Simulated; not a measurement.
Reactions of `C[O][GeH2][AlH2]`.

Program: an electronic-structure code. Geometries: PBE0-D4/def2-TZVP. ΔE: electronic, gas phase. CBS: MP2 limit from def2 TZ/QZ plus the TZ coupled-cluster correction, frozen cores. This one scheme is used for every species, atoms too. Functionals use def2-TZVPP. B3LYP here is the variant with VWN-RPA as its local correlation; programs differ in this. Open shells (•) are unrestricted, without spin–orbit coupling. Spin–orbit coupling would lower the free atoms: a little for Al, C, O; clearly for Ge. For Ge outer-core shells are correlated without core-valence functions, so the limit isn't a true one: a few kJ/mol of doubt a bond, and 10 to 20 or more in all where bonds break to atoms. Scalar relativity is left out up to krypton. One conformer a species, not always the lowest. Close contacts that the SMILES don't draw, and that count in the energies: S···Al 2.53 Å in `F[SiH]([AlH2])S`.

```csv
reaction,B3LYP-D4 (kJ/mol),HF/CBS(def2) (kJ/mol),ωB97M-V (kJ/mol),CCSD(T)/CBS(def2) (kJ/mol)
`C[O][GeH2][AlH2]` → `C[O][AlH2]` + `[GeH2]`,56,37,60,72
`C[O][GeH2][AlH2]` + `C=O` → `O=[CH][GeH2][AlH2]` + CH₃OH,32,47,33,32
`C[O][GeH2][AlH2]` + `C[SiH2]Cl` → `C[SiH]([AlH2])Cl` + `C[O][GeH3]`,27,26,29,27
`C[O][GeH2][AlH2]` + H₂O → `C[O][GeH2][OH]` + `[AlH3]`,-14,-40,-18,-12
`C[O][GeH2][AlH2]` + `O[SiH](F)S` → `F[SiH]([AlH2])S` + `C[O][GeH2][OH]`,100,121,97,100
`C[O][GeH2][AlH2]` → Al• + C• + Ge• + 7 H• + O•,3359,2455,3363,3384
`C[O][GeH2][AlH2]` + H₂S → `C[O][GeH2][SH]` + `[AlH3]`,-36,-46,-39,-36
`C[O][GeH2][AlH2]` → `[AlH3]` + `C[O][GeH]`,100,98,107,117
`C[O][GeH2][AlH2]` + `NCF` → `FC[NH][AlH2]` + `C[O][GeH3]`,-72,-84,-76,-74
`C[O][GeH2][AlH2]` + `[CH3][AlH][OH]` → `[CH3][Al]([OH])[AlH2]` + `C[O][GeH3]`,25,16,29,22
```

Largest T1 diagnostic: 0.018, for Al•.

Wall-clock times of runs on species here (3 to 11 atoms): PBE0-D4/def2-TZVPP single point (21 runs), 0.2 to 5.5 s each; PBE0-D4/def2-TZVP vibrational analysis (19 runs), 0.8 s to 3.5 min each. They ran on 2 to 4 threads of various AMD EPYC, Arm Neoverse and Intel Xeon processors (where recorded). Some hosts were shared with other jobs. The program was a development build.
